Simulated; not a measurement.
A set of 12 reactions (isomerisation), with CCSD(T)/CBS values in kJ/mol:

```tsv
reaction	ΔE
`CC1(O)NCS1` → `CC(O)C(N)=S`	-75.1
`C1COCCO1` → `C1COCOC1`	-23.4
`BN(C)[SiH2][SiH3]` → `CB(N)[SiH2][SiH3]`	-29.4
`CCC(CC)CC` → `CCC(C)C(C)C`	-4.8
`F[SiH2]C1=C[SiH2]1` → `FC1=C[SiH2][SiH2]1`	120.4
`NC1=C[SiH2]O1` → `O[SiH2]C1=NC1`	64.3
`C[O][SnH2][F]` → `FC[O][SnH3]`	103.5
`F/C=[C]1\[O][GeH2]1` → `F[C]1=C[O][GeH2]1`	-66.9
`[CH3][Al]1[CH2][C]1(F)F` → `[F][Al]([F])[CH]1CC1`	-537.8
`FC1C[SiH2]1` → `CC[Si]F`	-217.9
`CN=C(F)F` → `N=CC(F)F`	4.7
`[CH3][Ge]([OH])([OH])[F]` → `C[O][GeH]([OH])[F]`	109.7
```

Program: an electronic-structure code. Geometries: PBE0-D4/def2-TZVP. ΔE: electronic, gas phase. CCSD(T)/CBS is the MP2 limit (def2-TZVPP, def2-QZVPP) plus CCSD(T) − MP2 in def2-TZVPP, frozen cores. Functionals use def2-TZVPP. B3LYP here is the variant with VWN-RPA as its local correlation; programs differ in this. def2 core potentials past Kr. For Ge, Sn outer-core shells are correlated without core-valence functions, which leaves a few kJ/mol of doubt a bond. Scalar relativity is left out up to krypton. Each species was taken in one conformer, which may not be the lowest.

Q: Give the mean, mean absolute and largest difference (level minus CCSD(T)/CBS, kJ/mol) for: PBE-D4, B3LYP-D4, ωB97X-V, B2PLYP, PBE, r2SCAN, PBE0, MP2/def2-TZVPP, SCS-MP2/def2-TZVPP, CCSD(T)/def2-TZVPP, HF/def2-QZVPP, MP2/def2-QZVPP, HF/CBS(def2), MP2/CBS(def2). (Best estimate.)

A: The calculation gave: 
| level | mean | mean absolute | largest |
| --- | --- | --- | --- |
| PBE-D4 | 4.1 | 16.8 | 52.4 |
| B3LYP-D4 | 0.7 | 8.1 | 22.1 |
| ωB97X-V | 2.0 | 9.0 | 20.8 |
| B2PLYP | 0.2 | 4.4 | -13.4 |
| PBE | 4.4 | 17.4 | 54.3 |
| r2SCAN | 4.2 | 12.6 | 27.3 |
| PBE0 | 3.1 | 13.5 | 32.5 |
| MP2/def2-TZVPP | -0.2 | 5.6 | -23.1 |
| SCS-MP2/def2-TZVPP | -1.0 | 5.6 | -16.9 |
| CCSD(T)/def2-TZVPP | -1.6 | 3.0 | -12.5 |
| HF/def2-QZVPP | -4.0 | 11.4 | -20.6 |
| MP2/def2-QZVPP | 0.8 | 5.9 | -26.5 |
| HF/CBS(def2) | -3.9 | 11.4 | -20.4 |
| MP2/CBS(def2) | 1.4 | 6.3 | -26.3 |

The largest T1 diagnostic in the set is 0.016, for `F/C=[C]1\[O][GeH2]1` (customary mark 0.02).

CCSD(T)/CBS is a level of theory with its own doubt, and the functionals carry their triple-zeta basis error, so these figures describe this set and don't rank the functionals.

Wall-clock times of runs on species here (8 to 23 atoms): PBE-D4/def2-TZVPP single point (24 runs), 0.9 to 7 s each on 2 to 4 threads, plus one NVIDIA H100 GPU for 6 of the runs; B3LYP-D4/def2-TZVPP single point (24 runs), 1.6 to 19 s each on 2 to 4 threads, plus one NVIDIA H100 GPU for 6 of the runs; PBE0-D4/def2-TZVP relaxation (24 runs), 6.5 s to 2.2 min each on 2 to 4 threads, plus one NVIDIA H100 GPU for 7 of the runs; PBE0-D4/def2-TZVP vibrational analysis (9 runs), 66 s to 4.5 min each on 2 to 4 threads. They ran on various AMD EPYC, Arm Neoverse and Intel Xeon processors (where recorded). Some hosts and some GPUs were shared with other jobs. The program was a development build.
